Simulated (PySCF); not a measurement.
SMILES CC[Se][GeH3] (C₂H₈GeSe) (B3LYP/def2-SVP optimised geometry):

```
12

Se    -1.176     1.520     0.000
C     -0.143     2.227    -1.551
C     -0.655     1.788    -2.916
H      0.913     1.958    -1.400
H     -0.221     3.318    -1.427
H     -1.711     2.067    -3.057
H     -0.576     0.698    -3.052
H     -0.065     2.268    -3.716
Ge    -0.370    -0.713     0.000
H      1.176    -0.713     0.000
H     -0.907    -1.353     1.294
H     -0.867    -1.520    -1.220
```

Method: PySCF 2.14.0 with B3LYP/def2-TZVP.

Task: What are the frontier orbital energies and the dipole moment?

Result: HOMO-2 -8.80 eV, HOMO-1 -7.96 eV, HOMO -6.24 eV, LUMO -0.52 eV, LUMO+1 0.11 eV; dipole moment 1.49 D.

On the same geometry PySCF with PBE/def2-TZVP gives HOMO-2 -7.82 eV, HOMO-1 -7.08 eV, HOMO -5.33 eV, LUMO -1.12 eV, LUMO+1 -0.57 eV; dipole moment 1.47 D.

Meta-Löwdin charges at B3LYP/def2-TZVP: Se1 -0.12, C2 -0.25, C3 -0.32, H4 0.11, H5 0.12, H6 0.11, H7 0.11, H8 0.11, Ge9 0.29, H10 -0.06, H11 -0.05, H12 -0.07.
